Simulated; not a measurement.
# From Si to Sn: the HOMO–LUMO gap

One atom is swapped for its congeners: C8H18O2Si `CC(C)(C)O[Si]OC(C)(C)C`; C8H18GeO2 `CC(C)(C)[O][Ge][O]C(C)(C)C`; C8H18O2Sn `CC(C)(C)[O][Sn][O]C(C)(C)C`. All are singlets with charge 0.

Shapes, held fixed at every level: PBE0-D4/def2-TZVP. Flexible molecules stand in one conformer, not always the lowest. Programs: an electronic-structure code. Values in eV.

```
                level  C8H18O2Si  C8H18O2Sn
    PBE-D4/def2-TZVPP       3.75       3.29
 r2SCAN-D4/def2-TZVPP       4.05       3.60
  B3LYP-D4/def2-TZVPP       5.32       4.73
   PBE0-D4/def2-TZVPP       5.68       5.13
r2SCAN0-D4/def2-TZVPP       5.86       5.35
   wB97X-V/def2-TZVPP      10.01       9.19
```

Task: Estimate the column for C8H18GeO2 from its neighbours.

Result: The mean of the neighbours at wB97X-V/def2-TZVPP is 9.60 eV, against 9.67 from the run. All rows: PBE-D4/def2-TZVPP 3.44; r2SCAN-D4/def2-TZVPP 3.74; B3LYP-D4/def2-TZVPP 4.99; PBE0-D4/def2-TZVPP 5.39; r2SCAN0-D4/def2-TZVPP 5.58; wB97X-V/def2-TZVPP 9.67 eV. At wB97X-V/def2-TZVPP the HOMO–LUMO gap falls at every step, from 10.01 to 9.19 eV. Every level shows the same order. For atoms past krypton def2 sets carry core potentials with scalar relativity. Relativity is left out for Ge unless named. Orbital gaps aren't excitation energies, and the LUMO depends on the basis.

Timing: 18 timed runs behind this (inputs of 29 atoms) took 2.6 to 20 s of wall time each (median 7 s), on one NVIDIA H100 GPU, with 4 to 11 threads of AMD EPYC 7R13. For example: r2SCAN0-D4/def2-TZVPP single point (3 runs), 3 to 11 s each; PBE0-D4/def2-TZVPP single point (3 runs), 2.6 to 11 s each. Each time covers all that its run computed. The hosts and some GPUs were shared, so the times are rough. The program was a development build.
